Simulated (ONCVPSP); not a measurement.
Pseudopotential generation for Th (Z = 90): ONCV, PBE, scalar-relativistic.

ONCVPSP 4.0.1 was run on this input:

```
# ATOM AND REFERENCE CONFIGURATION
# atsym  z   nc   nv     iexc    psfile
  Th 90.00   13    4        4      upf
#
#   n    l    f
    1    0    2.00
    2    0    2.00
    2    1    6.00
    3    0    2.00
    3    1    6.00
    3    2   10.00
    4    0    2.00
    4    1    6.00
    4    2   10.00
    4    3   14.00
    5    0    2.00
    5    1    6.00
    5    2   10.00
    6    0    2.00
    6    1    6.00
    6    2    2.00
    7    0    2.00
#
# PSEUDOPOTENTIAL AND OPTIMIZATION
# lmax
    3
#
#   l,   rc,      ep,       ncon, nbas, qcut
    0    2.60    0.00    3    6    4.30
    1    2.10    0.00    4    8    3.80
    2    3.30    0.00    4    9    5.70
    3    2.10    0.46    4    8    5.10
#
# LOCAL POTENTIAL
# lloc, lpopt,  rc(5),   dvloc0
    3    5    2.10    0.00
#
# VANDERBILT-KLEINMAN-BYLANDER PROJECTORs
# l, nproj, debl
    0    2    4.00
    1    3    2.10
    2    2    3.30
    3    0    1.10
#
# MODEL CORE CHARGE
# icmod, fcfact, rcfact
    3    4.25    1.30
#
# LOG DERIVATIVE ANALYSIS
# epsh1, epsh2, depsh
   -3.00    5.00    0.02
#
# OUTPUT GRID
# rlmax, drl
    6.00    0.01
#
# TEST CONFIGURATIONS
# ncnf
    4
# nvcnf
#   n    l    f
    4
    6    0    2.00
    6    1    6.00
    6    2    2.00
    7    0    1.00
#
    4
    6    0    2.00
    6    1    6.00
    6    2    2.00
    7    0    0.00
#
    4
    6    0    2.00
    6    1    6.00
    6    2    1.00
    7    0    0.00
#
    5
    6    0    2.00
    6    1    6.00
    6    2    2.00
    7    0    0.00
    7    1    1.00
#
```

Command:

```bash
oncvpsp.x < Th.dat > Th.out
```

Output (shortened: citation, most of the input echo, consistency checks and plot data are left out):

```
ONCVPSP  (Optimized Norm-Conservinng Vanderbilt PSeudopotential)
scalar-relativistic version 4.0.1

#   n    l    f        energy (Ha)
    1    0    2.00    -4.0447726E+03
    2    0    2.00    -7.5002768E+02
    2    1    6.00    -6.2731186E+02
    3    0    2.00    -1.8798096E+02
    3    1    6.00    -1.5373640E+02
    3    2   10.00    -1.2311314E+02
    4    0    2.00    -4.7265239E+01
    4    1    6.00    -3.6074796E+01
    4    2   10.00    -2.4498755E+01
    4    3   14.00    -1.2105413E+01
    5    0    2.00    -1.0409848E+01
    5    1    6.00    -7.0031637E+00
    5    2   10.00    -3.3403573E+00
    6    0    2.00    -1.6863240E+00
    6    1    6.00    -8.5732192E-01
    6    2    2.00    -1.1335384E-01
    7    0    2.00    -1.6218863E-01

Reference configufation results
  iterations    23
  all-electron total energy (Ha)   -2.64476124D+04

Begin loop to  construct optimized pseudo wave functions
and semi-local pseudopoentials for all angular momenta

Calculating optimized projector #   1

 for l=   0

    Fraction of norm inside rc  0.972375
    Optimizing pswf for qcut=   4.31 a_B^-1,  ecut=   9.27 Ha
    Residual kinetic energy error=  8.73D-06 Ha

    Energy error per electron        Cutoff
         Ha          eV             Ha
         0.01000     0.27211        3.26
         0.00100     0.02721        6.28
         0.00010     0.00272        7.74
         0.00001     0.00027        9.82

Calculating optimized projector #   2

 for l=   0

    Fraction of norm inside rc  0.111059
    Optimizing pswf for qcut=   4.31 a_B^-1,  ecut=   9.27 Ha
    Residual kinetic energy error=  1.79D-05 Ha

    Energy error per electron        Cutoff
         Ha          eV             Ha
         0.01000     0.27211        2.35
         0.00100     0.02721        6.35
         0.00010     0.00272        8.19
         0.00001     0.00027       10.73

   Wellstate for l =  1  n =  8
     eigenvalue =   1.2427
     asymptotic potential =   1.7427
     half-point radius =  4.6792

   Wellstate for l =  1  n =  9
     eigenvalue =   3.3427
     asymptotic potential =   3.8427
     half-point radius =  4.1062

Calculating optimized projector #   1

 for l=   1

    Fraction of norm inside rc  0.678755
    Optimizing pswf for qcut=   3.81 a_B^-1,  ecut=   7.24 Ha
    Residual kinetic energy error=  4.72D-03 Ha

    Energy error per electron        Cutoff
         Ha          eV             Ha
         0.01000     0.27211        5.01
         0.00100     0.02721       25.68
         0.00010     0.00272       45.63
         0.00001     0.00027       58.00

Calculating optimized projector #   2

 for l=   1

    Fraction of norm inside rc  0.089390
    Optimizing pswf for qcut=   3.81 a_B^-1,  ecut=   7.24 Ha
    Residual kinetic energy error=  6.61D-03 Ha

    Energy error per electron        Cutoff
         Ha          eV             Ha
         0.01000     0.27211        6.22
         0.00100     0.02721       15.40
         0.00010     0.00272       35.86
         0.00001     0.00027       52.94

Calculating optimized projector #   3

 for l=   1

    Fraction of norm inside rc  0.100368
    Optimizing pswf for qcut=   3.81 a_B^-1,  ecut=   7.24 Ha
    Residual kinetic energy error=  4.40D-02 Ha

    Energy error per electron        Cutoff
         Ha          eV             Ha
         0.01000     0.27211        9.60
         0.00100     0.02721       20.82
         0.00010     0.00272       50.91
         0.00001     0.00027       77.19

   Wellstate for l =  2  n = 10
     eigenvalue =   3.1866
     asymptotic potential =   3.6866
     half-point radius =  5.8646

Calculating optimized projector #   1

 for l=   2

    Fraction of norm inside rc  0.624863
    Optimizing pswf for qcut=   5.70 a_B^-1,  ecut=  16.27 Ha
    Residual kinetic energy error=  7.45D-10 Ha

    Energy error per electron        Cutoff
         Ha          eV             Ha
         0.01000     0.27211        3.18
         0.00100     0.02721        4.41
         0.00010     0.00272        5.47
         0.00001     0.00027        8.53

Calculating optimized projector #   2

 for l=   2

    Fraction of norm inside rc  0.157508
    Optimizing pswf for qcut=   5.70 a_B^-1,  ecut=  16.27 Ha
    Residual kinetic energy error=  2.06D-07 Ha

    Energy error per electron        Cutoff
         Ha          eV             Ha
         0.01000     0.27211        5.55
         0.00100     0.02721       10.11
         0.00010     0.00272       12.90
         0.00001     0.00027       14.25

WARNING wellstate: localized bound state found for n= 5 l= 3
WARNING this state with energy -0.13981860
WARNING will be used for the first projector

Calculating optimized projector #   1

 for l=   3

    Fraction of norm inside rc  0.795142
    Optimizing pswf for qcut=   5.10 a_B^-1,  ecut=  13.01 Ha
    Residual kinetic energy error=  6.35D-02 Ha

    Energy error per electron        Cutoff
         Ha          eV             Ha
         0.01000     0.27211       38.06
         0.00100     0.02721       60.71
         0.00010     0.00272       78.22
         0.00001     0.00027      115.67

Construct Vanderbilt / Kleinmman-Bylander projectors

B matrix Hermiticity error, ll=   0
   1   2    1.4334E-04

  Orthonormal projector coefficients  1.5809E+01 -1.1349E+01

B matrix Hermiticity error, ll=   1
   1   2   -2.2271E-04
   1   3    4.1651E-04
   2   3    1.3649E-04

  Orthonormal projector coefficients  1.0635E+01  4.8927E+00 -1.8144E+00

B matrix Hermiticity error, ll=   2
   1   2   -1.2025E-04

  Orthonormal projector coefficients -8.8295E+00  5.2450E+00

Model core correction analysis
  based on d2Exc/dn_idn_j

d2excae - all-electron derivatives

   -2.454047D-02   -1.958809D-02   -5.621193D-03   -1.621668D-03
   -1.958805D-02   -2.108833D-02   -1.048571D-02   -3.033175D-03
   -5.621084D-03   -1.048564D-02   -1.595622D-02   -1.420361D-02
   -1.621489D-03   -3.032568D-03   -1.420137D-02   -2.079704D-02

d2excps - pseudofunction derivatives with no core correction

   -4.042898D-02   -2.409097D-02   -6.808956D-03   -3.522111D-03
   -2.409203D-02   -2.349378D-02   -1.111869D-02   -3.554259D-03
   -6.809075D-03   -1.111862D-02   -1.588464D-02   -1.433084D-02
   -3.523132D-03   -3.553655D-03   -1.432859D-02   -2.100752D-02

rms 2nd derivative error    4.403611E-03

rmatch, rhocmatch    1.3663    2.6314

Teter function model core charge with specified parameters

d2excps - pseudofunction derivatives with core correction

   -2.450620D-02   -1.818856D-02   -5.952947D-03   -1.983476D-03
   -1.818840D-02   -2.055594D-02   -1.072099D-02   -3.099519D-03
   -5.952842D-03   -1.072095D-02   -1.586144D-02   -1.426521D-02
   -1.983322D-03   -3.098903D-03   -1.426295D-02   -2.083407D-02

rms 2nd derivative error    5.489623E-04

Pseudoatom total energy  -36.295485

Diagnostic tests using Vanderbilt-Kleinman-Bylander pseudopotentials
  1 or more projectors used as specified by nproj input data

   l    rcore       rmatch      e in        delta e   norm test  slope test

   0   2.6068702   2.6860204  -1.6863240   0.0000063   1.0000359   1.0000293
   0   2.6068702   2.6860204  -0.1621886   0.0000040   1.0000429   1.0000022

   1   2.1018034   2.1656188  -0.8573219  -0.0000046   1.0000998   1.0001123
   1   2.1018034   2.1656188   1.2426781   0.0000145   1.0003198   1.0003198
   1   2.1018034   2.1656188   3.3426781   0.0000985   1.0003461   1.0003461

   2   3.3116058   3.4121533  -0.1133538  -0.0000003   1.0000413   1.0000420
   2   3.3116058   3.4121533   3.1866462   0.0000154   1.0004711   1.0004711

   3   2.1018034   2.1656188  -0.1398186   0.0000003   1.0000008   0.9999996

 Testing for bound ghosts
   n   l    E NL Schr. Eq   E Basis Diag.   E Cutoff

       0                       -4.490482     19.07  WARNING - GHOST(-)
   1   0       -1.686318       -1.332566     19.07
   2   0       -0.162185       -0.104405     19.07

   2   1       -0.857326       -0.856639     89.45

   3   2       -0.113354       -0.111110     40.40

 Testing for highly-localized positive-energy ghosts
       l    <radius>/rc     E Basis Diag.   E Cutoff

       2        0.394506        2.355992     40.40  WARNING - GHOST(+)

Test configuration 0

   n   l     f        eae           eps        diff
   1   0  2.0000-4044.77262417
   2   0  2.0000 -750.02767803
   2   1  6.0000 -627.31186251
   3   0  2.0000 -187.98095649
   3   1  6.0000 -153.73640366
   3   2 10.0000 -123.11313546
   4   0  2.0000  -47.26523905
   4   1  6.0000  -36.07479556
   4   2 10.0000  -24.49875477
   4   3 14.0000  -12.10541337
   5   0  2.0000  -10.40984848
   5   1  6.0000   -7.00316370
   5   2 10.0000   -3.34035729
   6   0  2.0000   -1.68632397   -1.68631764    6.33D-06
   6   1  6.0000   -0.85732192   -0.85732648   -4.55D-06
   6   2  2.0000   -0.11335384   -0.11335419   -3.48D-07
   7   0  2.0000   -0.16218863   -0.16218467    3.96D-06

    Total energies and differences
      AE_ref= -2.64476124D+04  AE_tst= -2.64476124D+04  dif=  0.00D+00
      PS_ref= -3.62954853D+01  PS_tst= -3.62954853D+01  dif=  0.00D+00
      PSP excitation error=  0.00D+00

Test configuration 1

   n   l     f        eae           eps        diff
   1   0  2.0000-4044.99569928
   2   0  2.0000 -750.24990932
   2   1  6.0000 -627.53409367
   3   0  2.0000 -188.20326406
   3   1  6.0000 -153.95871245
   3   2 10.0000 -123.33538833
   4   0  2.0000  -47.48758029
   4   1  6.0000  -36.29712088
   4   2 10.0000  -24.72105351
   4   3 14.0000  -12.32771647
   5   0  2.0000  -10.63197385
   5   1  6.0000   -7.22516764
   5   2 10.0000   -3.56201572
   6   0  2.0000   -1.90733958   -1.90925772   -1.92D-03
   6   1  6.0000   -1.07788458   -1.07809110   -2.07D-04
   6   2  2.0000   -0.31794368   -0.31771682    2.27D-04
   7   0  1.0000   -0.34753966   -0.34778756   -2.48D-04

    Total energies and differences
      AE_ref= -2.64476124D+04  AE_tst= -2.64473593D+04  dif=  2.53D-01
      PS_ref= -3.62954853D+01  PS_tst= -3.60422226D+01  dif=  2.53D-01
      PSP excitation error= -1.91D-04

Test configuration 2

   n   l     f        eae           eps        diff
   1   0  2.0000-4045.25366656
   2   0  2.0000 -750.50681002
   2   1  6.0000 -627.79098846
   3   0  2.0000 -188.46018540
   3   1  6.0000 -154.21563114
   3   2 10.0000 -123.59225169
   4   0  2.0000  -47.74443584
   4   1  6.0000  -36.55393882
   4   2 10.0000  -24.97782733
   4   3 14.0000  -12.58449055
   5   0  2.0000  -10.88823896
   5   1  6.0000   -7.48116931
   5   2 10.0000   -3.81739621
   6   0  2.0000   -2.16075220   -2.16522080   -4.47D-03
   6   1  6.0000   -1.32890912   -1.32937875   -4.70D-04
   6   2  2.0000   -0.54738797   -0.54684172    5.46D-04

    Total energies and differences
      AE_ref= -2.64476124D+04  AE_tst= -2.64469116D+04  dif=  7.01D-01
      PS_ref= -3.62954853D+01  PS_tst= -3.55939167D+01  dif=  7.02D-01
      PSP excitation error= -7.77D-04

Test configuration 3

   n   l     f        eae           eps        diff
   1   0  2.0000-4045.61028006
   2   0  2.0000 -750.86517096
   2   1  6.0000 -628.14930895
   3   0  2.0000 -188.81771524
   3   1  6.0000 -154.57312420
   3   2 10.0000 -123.94999078
   4   0  2.0000  -48.10096876
   4   1  6.0000  -36.91035753
   4   2 10.0000  -25.33421126
   4   3 14.0000  -12.94081823
   5   0  2.0000  -11.24251011
   5   1  6.0000   -7.83476272
   5   2 10.0000   -4.17006466
   6   0  2.0000   -2.50558719   -2.50824222   -2.66D-03
   6   1  6.0000   -1.66203459   -1.66209383   -5.92D-05
   6   2  1.0000   -0.84059150   -0.84031578    2.76D-04

    Total energies and differences
      AE_ref= -2.64476124D+04  AE_tst= -2.64462200D+04  dif=  1.39D+00
      PS_ref= -3.62954853D+01  PS_tst= -3.49027600D+01  dif=  1.39D+00
      PSP excitation error= -3.71D-04

Test configuration 4

   n   l     f        eae           eps        diff
   1   0  2.0000-4045.04351034
   2   0  2.0000 -750.29745201
   2   1  6.0000 -627.58159184
   3   0  2.0000 -188.25098990
   3   1  6.0000 -154.00643291
   3   2 10.0000 -123.38308698
   4   0  2.0000  -47.53536117
   4   1  6.0000  -36.34488577
   4   2 10.0000  -24.76880268
   4   3 14.0000  -12.37547352
   5   0  2.0000  -10.67959243
   5   1  6.0000   -7.27264573
   5   2 10.0000   -3.60921400
   6   0  2.0000   -1.95417336   -1.95769935   -3.53D-03
   6   1  6.0000   -1.12320880   -1.12351024   -3.01D-04
   6   2  2.0000   -0.35296013   -0.35254942    4.11D-04
   7   1  1.0000   -0.22535128   -0.22546648   -1.15D-04

    Total energies and differences
      AE_ref= -2.64476124D+04  AE_tst= -2.64472118D+04  dif=  4.01D-01
      PS_ref= -3.62954853D+01  PS_tst= -3.58944193D+01  dif=  4.01D-01
      PSP excitation error= -4.91D-04
```

Note: ghosts flagged at negative energy: s at -122.2 eV; GHOST(+) flagged for d at 64.1 eV. A true bound ghost makes a file unfit for plane-wave use.

The run took about 4.8 s on one core of a shared server CPU.
